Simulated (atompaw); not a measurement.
**Plane-wave convergence, PAW (atompaw) potential for lead**

- Element: Pb (Z = 82)
- Generator: atompaw 4.2.0.5
- Type: PAW
- Functional: PBE
- Relativity: scalar-relativistic
- Frozen core: [Xe] 4f14 5d10
- Valence charge: 4
- Reference configuration: 6s2 6p2
- Partial waves: 6s (bound): rc 1.05 bohr; 6s channel at 1.6 Ry: rc 1.05 bohr; 6p (bound): rc 2.30 bohr; 6p channel at 0.15 Ry: rc 2.30 bohr; 6d channel at 0.35 Ry: rc 2.30 bohr
- Local potential: bessel scheme, radius 1.80 bohr
- Core correction: smooth core density matched at 1.30 bohr
- Augmentation charge: sinc compensation charge, radius 2.15 bohr; PAW radius 2.30 bohr; waves and projectors: custom polynom vanderbiltortho

The pseudo-atom Hamiltonian at the reference potential is diagonalised in spherical Bessel functions j_l(qr) that vanish at 20 bohr, with q² up to the cutoff. All-electron valence levels (Ry): 6s -0.8849, 6p -0.2571.

Question: How do the lowest levels (Ry) of each channel move with the cutoff, and are there ghosts?

Answer:

| cutoff (Ry) | s #1 | s #2 | s #3 | p #1 | p #2 | p #3 | d #1 | d #2 | f #1 | f #2 | Σ f·Δε (mRy) |
| --- | --- | --- | --- | --- | --- | --- | --- | --- | --- | --- | --- |
| 8 | -18.9307 | -0.6319 | -0.0234 | -0.2559 | 0.0216 | 0.1270 | 0.0429 | 0.0943 | 0.1025 | 0.2209 | 508.5 |
| 12 | -19.0553 | -0.7775 | -0.0341 | -0.2568 | 0.0215 | 0.1270 | 0.0426 | 0.0940 | 0.1025 | 0.2209 | 215.5 |
| 18 | -19.2680 | -0.8650 | -0.0406 | -0.9359 | -0.2569 | 0.0215 | 0.0425 | 0.0940 | 0.1025 | 0.2209 | 40.1 |
| 25 | -19.4089 | -0.8761 | -0.0414 | -1.3257 | -0.2571 | 0.0215 | 0.0425 | 0.0940 | 0.1025 | 0.2209 | 17.7 |
| 40 | -19.8716 | -0.8801 | -0.0417 | -1.3414 | -0.2571 | 0.0215 | 0.0425 | 0.0940 | 0.1025 | 0.2209 | 9.6 |
| 50 | -20.6672 | -0.8836 | -0.0419 | -1.3431 | -0.2571 | 0.0215 | 0.0425 | 0.0940 | 0.1025 | 0.2209 | 2.7 |
| 60 | -21.0500 | -0.8846 | -0.0420 | -1.3448 | -0.2571 | 0.0215 | 0.0425 | 0.0940 | 0.1025 | 0.2209 | 0.7 |
| 80 | -21.1323 | -0.8847 | -0.0420 | -1.3456 | -0.2571 | 0.0215 | 0.0425 | 0.0940 | 0.1025 | 0.2209 | 0.5 |
| 400 | -21.2419 | -0.8849 | -0.0420 | -1.3461 | -0.2571 | 0.0215 | 0.0425 | 0.0940 | 0.1025 | 0.2209 | 0.0 |

Result: ghost states, extra bound levels that the all-electron valence spectrum of the same l lacks: s at -289.0 eV, p at -18.3 eV (a true bound ghost makes a file unfit for plane-wave use); 10 mRy is reached at 40 Ry and 1 mRy at 60 Ry.

Cost: the atompaw run behind this needed 12 s of wall time on one thread (processor not recorded).
